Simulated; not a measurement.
The numbers below are computed, except where a source is named.
Task: These are the eigenvalues of the occupied orbitals of an atom or ion with whole-number occupations (eV). Code: a radial shooting solver on a logarithmic mesh with Libxc functionals. Model: Dirac Kohn-Sham, BLYP, spin-unpolarised, spherical densities, point nucleus.

orbital  eigenvalue
1s1/2     -115852.7
2s1/2     -21642.64
2p1/2     -20864.26
2p3/2     -17033.60
3s1/2     -5469.619
3p1/2     -5117.068
3p3/2     -4234.445
3d3/2     -3678.376
3d5/2     -3499.438
4s1/2     -1399.956
4p1/2     -1241.394
4p3/2     -1011.229
4d3/2     -759.3684
4d5/2     -717.0733
4f5/2     -386.1839
4f7/2     -375.1639
5s1/2     -317.6683
5p1/2     -256.1353
5p3/2     -201.4227
5d3/2     -111.3331
5d5/2     -103.1411
6s1/2      -52.5676
6p1/2      -34.1018
6p3/2      -24.3179
5f5/2       -9.2943
7s1/2       -4.6124
6d3/2       -3.8858

Which element is it, and in what charge state? The configuration may be excited. Open shells, if any, fill j = l - 1/2 first.

Result: Z = 92, uranium, charge 0: U in [Rn] 5f1 6d3 7s2. The list shows which subshells hold electrons but not how many an open one holds; the 1s level, -4257.5 hartree, gives Z - s = 92.3 by -(Z - s)^2/2, which with screening and relativity narrows Z to a few neighbours, and the depths of the outer levels then fix element, charge and occupations together.

Timing: the calculation behind this took 0.19 s (wall time) on one thread (processor not recorded).
